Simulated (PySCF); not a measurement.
Quadrupole couplings in cis-Pd(CN)2(CNMe)2, C$_{6}$H$_{6}$N$_{4}$Pd

Bonds: Pd1-C2, Pd1-C4, Pd1-C6, Pd1-C12, C2-N3, C4-N5, C6-N7, N7-C8, C12-N13, N13-C14. C8 carries H9, H10, H11; C14 carries H15, H16, H17.

Level of theory for the field gradients with picture change: PBE0/pcSseg-1 (x2c-TZVPall-2c with s functions decontracted on Pd), two-component X2C with spin–orbit coupling (screened-nuclear two-electron part), gas phase, Gaussian nuclear model, PBE0-D3(BJ)/def2-SVP geometry (PySCF 2.14 with density-fitted X2C routines).

Quadrupole moments (barn): 105Pd 0.66, 14N 0.02044. Density functionals give field gradients at transition metals only roughly, most of all for d10 centres.

(1) Give Vzz, the asymmetry η and eQq/h.

(2) What do the heavy atoms' gradients become without picture change?

## Answers

(1) 
```csv
nucleus,atoms,Vzz (au),η,eQq/h (MHz)
105Pd,Pd1,0.531,0.36,82.3
14N,N3/N5,-0.947,0.13,-4.55
14N,N7/N13,0.165,0.49,0.79
```

(2) 
```tsv
atoms	with picture change	without
Pd1	0.531	1.017
```

Vzz in au. Without picture change the untransformed operator acts on decoupled orbitals, whose amplitude near the nucleus is too large.

Cost: the PySCF run behind this (17 atoms in its input) took 9.8 min on one thread of AMD EPYC 7R43, with a peak memory of 2.1 GiB. The host was shared with other jobs, which can slow a run.
